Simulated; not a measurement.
Species: CBr3, SMILES `Br[C](Br)Br` (charge 0, multiplicity 2).

### Question
Give a relaxed geometry from B3LYP-D3(BJ)/def2-TZVP.

### Answer
The relaxation ends at a shallow pyramid with carbon at the apex (the atoms follow the SMILES).
Bond lengths (Å): Br1–C2 1.883, C2–Br3 1.883, C2–Br4 1.883. Bond angles (°): Br1–C2–Br3 117.3, Br1–C2–Br4 117.3, Br3–C2–Br4 117.3.
